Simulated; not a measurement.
Reactions of C2H5BSeSi, SMILES `C#CB[SiH2][SeH]`.

Program: an electronic-structure code. Geometries: PBE0-D4/def2-TZVP. ΔE: electronic, gas phase. CCSD(T)/CBS adds triple-zeta CCSD(T) − MP2 to the extrapolated MP2 energy (def2 sets, frozen cores). This one scheme is used for every species. DFT in def2-TZVPP. B3LYP here is the variant with VWN-RPA as its local correlation; programs differ in this. For Br, Se outer-core shells are correlated without core-valence functions, which leaves a few kJ/mol of doubt a bond. Scalar relativity is left out up to krypton. One conformer a species, not always the lowest. Close contacts that the SMILES don't draw, and that count in the energies: Se···B 2.28 Å in `C#CB[SiH2][SeH]`.

| reaction | CCSD/CBS(def2) (eV) | B3LYP-D4 (eV) | r2SCAN-D4 (eV) | HF/CBS(def2) (eV) |
| --- | --- | --- | --- | --- |
| `C#CB[SiH2][SeH]` + `N=C(O)O` → `C#CBO` + `N=C(O)[SiH2][SeH]` | -1.68 | -1.61 | -1.38 | -2.01 |
| `C#CB[SiH2][SeH]` + `CB[SiH2]O` → `O[SiH2][SiH2][SeH]` + `C#CBBC` | -0.35 | -0.36 | -0.26 | -0.77 |
| `C#CB[SiH2][SeH]` + CH₃OH → `CO[SiH2][SeH]` + `BC#C` | -1.14 | -1.08 | -0.92 | -1.80 |
| `C#CB[SiH2][SeH]` + `[ZnH][Br]` → `[SeH][SiH2]Br` + `C#C[BH][ZnH]` | 0.74 | 0.71 | 0.83 | 0.48 |
| `C#CB[SiH2][SeH]` + `BC` → `C#CBBC` + `[SiH3][SeH]` | -0.11 | -0.09 | 0.01 | -0.60 |
| `C#CB[SiH2][SeH]` + `C=C(C)CO` → `C=C([SeH])CO` + `C#CB[SiH2]C` | 0.77 | 0.77 | 0.88 | 0.40 |
| `C#CB[SiH2][SeH]` + `C[SiH2]C=N` → `C#CB[SiH2]C` + `N=C[SiH2][SeH]` | -0.03 | 0.00 | 0.11 | -0.49 |
| `C#CB[SiH2][SeH]` + HCl → `Cl[SiH2][SeH]` + `BC#C` | -1.13 | -1.05 | -0.92 | -1.76 |
| `C#CB[SiH2][SeH]` + `C[SiH3]` → `C#CB[SiH2]C` + `[SiH3][SeH]` | 0.01 | 0.05 | 0.15 | -0.45 |
| `C#CB[SiH2][SeH]` + CH₃SH → `CS[SiH2][SeH]` + `BC#C` | -0.80 | -0.76 | -0.63 | -1.25 |

Give the CCSD(T)/CBS values in the same order. (An estimate is asked.)

Computed: -1.62, -0.27, -1.03, 0.80, -0.01, 0.84, 0.06, -1.01, 0.10, -0.72 eV.

Largest T1 diagnostic: 0.016, for `C#C[BH][ZnH]`.

Wall-clock times of runs on species here (2 to 13 atoms): PBE0-D4/def2-TZVPP single point (25 runs), 0.2 to 7.5 s each; r2SCAN-D4/def2-TZVPP single point (25 runs), 0.6 to 10 s each; B3LYP-D4/def2-TZVPP single point (25 runs), 0.25 to 13 s each; PBE0-D4/def2-TZVP relaxation (25 runs), 0.65 s to 2 min each; PBE0-D4/def2-TZVP vibrational analysis (17 runs), 1.5 s to 7.4 min each; CCSD(T)/def2-TZVPP single point (23 runs), 0.25 s to 9.9 min each. They ran on 2 to 4 threads of various AMD EPYC, Arm Neoverse and Intel Xeon processors (where recorded). Some hosts were shared, and the program was a development build.
